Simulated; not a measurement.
`OC[SiH2][SiH2]O` + `C#CO` → `OC#CCO` + `O[SiH2][SiH3]`  (formal exchange of groups at a C–Si bond)

Isolated molecules relaxed with PBE0-D4/def2-TZVP; ΔE leaves out vibrations. CBS: MP2 limit from def2 TZ/QZ plus the TZ coupled-cluster correction, frozen cores. This one scheme is used for every species. Functionals use def2-TZVPP. B3LYP here is the variant with VWN-RPA as its local correlation; programs differ in this. HSE06 is defined as in plane-wave codes. Each species was taken in one conformer, which may not be the lowest.

`OC[SiH2][SiH2]O`:

Z-matrix (Å, degrees):
```
C
Si 1 1.893
O 1 1.417 2 109.2
H 1 1.100 2 108.6 3 122.2
H 1 1.100 2 108.5 3 -122.1
Si 2 2.349 1 109.7 3 -177.2
H 2 1.491 1 109.4 3 -57.4
H 2 1.489 1 110.2 3 61.7
H 3 0.960 1 108.7 2 -179.6
O 6 1.658 2 111.8 1 62.5
H 6 1.493 2 109.4 1 -173.9
H 6 1.486 2 111.1 1 -54.5
H 10 0.958 6 117.1 2 60.0
```

`C#CO`:

Cartesian coordinates in Å:
```
C 0.451 0.638 0.792
C 0.023 -0.172 0.021
O -0.411 -1.108 -0.773
H 0.828 1.362 1.472
H -0.892 -0.720 -1.512
```

`OC#CCO`:

```xyz
9

O    -1.122    1.340   -2.117
C    -0.485    0.758   -1.142
C     0.110    0.165   -0.284
C     0.798   -0.582    0.760
O    -0.058   -1.086    1.766
H    -1.335    2.250   -1.878
H     1.515    0.064    1.272
H     1.375   -1.392    0.292
H    -0.798   -1.517    1.330
```

`O[SiH2][SiH3]`:

Z-matrix (Å, degrees):
```
Si
Si 1 2.347
O 1 1.654 2 112.4
H 1 1.484 2 110.6 3 117.6
H 1 1.493 2 108.5 3 -123.5
H 2 1.489 1 110.0 3 177.8
H 2 1.491 1 110.1 3 58.6
H 2 1.488 1 111.4 3 -61.5
H 3 0.958 1 117.6 2 -58.8
```

```
             level  ΔE (kJ/mol)  difference from CCSD(T)/CBS
       LDA (SPW92)        -11.8                        -13.5
            PBE-D4         -5.4                         -7.1
         revPBE-D4         -4.0                         -5.7
           BLYP-D4         -2.2                         -3.9
            B97M-V         -7.0                         -8.7
          B3LYP-D4         -2.7                         -4.4
        r2SCANh-D4         -4.2                         -5.9
          HSE06-D4         -5.5                         -7.2
          BHLYP-D4         -2.9                         -4.6
      CAM-B3LYP-D4         -3.2                         -4.9
           ωB97X-V         -2.7                         -4.4
           ωB97M-V          0.5                         -1.2
            B2PLYP         -4.3                         -6.0
          PBE-QIDH         -5.3                         -7.0
               PBE         -8.1                         -9.8
            revPBE         -7.9                         -9.6
              BLYP         -7.1                         -8.8
            r2SCAN         -5.1                         -6.8
              PBE0         -7.8                         -9.5
           r2SCANh         -5.1                         -6.8
             HSE06         -7.9                         -9.6
             BHLYP         -7.0                         -8.7
         CAM-B3LYP         -5.9                         -7.6
           LC-ωPBE         -4.1                         -5.8
RPA@PBE/def2-TZVPP         -2.3                         -4.0
       HF/def2-SVP        -17.8                        -19.5
      MP2/def2-SVP        -13.8                        -15.5
     CCSD/def2-SVP        -14.2                        -15.9
  CCSD(T)/def2-SVP        -14.5                        -16.2
     HF/def2-TZVPP         -9.0                        -10.7
    MP2/def2-TZVPP         -1.6                         -3.3
SCS-MP2/def2-TZVPP         -3.0                         -4.7
   CCSD/def2-TZVPP         -2.1                         -3.8
CCSD(T)/def2-TZVPP         -1.7                         -3.4
     HF/def2-QZVPP         -8.6                        -10.3
    MP2/def2-QZVPP          0.5                         -1.2
SCS-MP2/def2-QZVPP         -1.0                         -2.7
      HF/CBS(def2)         -8.5                        -10.2
     MP2/CBS(def2)          1.8                          0.1
    CCSD/CBS(def2)          1.3                         -0.4
       CCSD(T)/CBS          1.7                            0
```

**Question.** What do rigid-rotor, harmonic-oscillator terms from PBE0-D4/def2-TZVP frequencies (298.15 K, 1 bar) make of the CCSD(T)/CBS value? (An estimate is asked.)

**Answer.** The calculation gave: ΔZPE = -0.2 kJ/mol, ΔH = +0.5 kJ/mol, ΔS = 3 J/(mol·K), ΔG = -0.3 kJ/mol. Modes under 50 cm⁻¹ make the entropy rough.

Largest T1 diagnostic among the species: 0.013.

In def2-TZVPP, CCSD(T) changes the Hartree–Fock value by +7.3 kJ/mol (the triples alone add +0.4 kJ/mol) and MP2 changes it by +7.4 kJ/mol. Leaving LDA and LC-ωPBE aside and taking each functional with its dispersion term where it has one, the values spread over 7.5 kJ/mol, from B97M-V to ωB97M-V. LDA lies −3.7 kJ/mol from PBE without D4.

CCSD(T)/CBS has its own doubt, a few kJ/mol and more with outer-core shells, so smaller differences from it don't rank the levels.

Wall-clock times of runs on species here (5 to 13 atoms): revPBE-D4/def2-TZVPP single point (4 runs), 0.4 to 2.5 s each; PBE0-D4/def2-TZVPP single point (4 runs), 0.45 to 3.4 s each; CCSD(T)/def2-SVP single point (4 runs), 0.3 to 7.5 s each; wB97X-V/def2-TZVPP single point (4 runs), 1.1 to 9 s each; PBE0-D4/def2-TZVP relaxation (4 runs), 3.5 to 41 s each; PBE0-D4/def2-TZVP vibrational analysis (4 runs), 10 s to 3.7 min each. They ran on 2 to 4 threads of various AMD EPYC and Arm Neoverse processors (where recorded). Some hosts were shared with other jobs. The program was a development build.
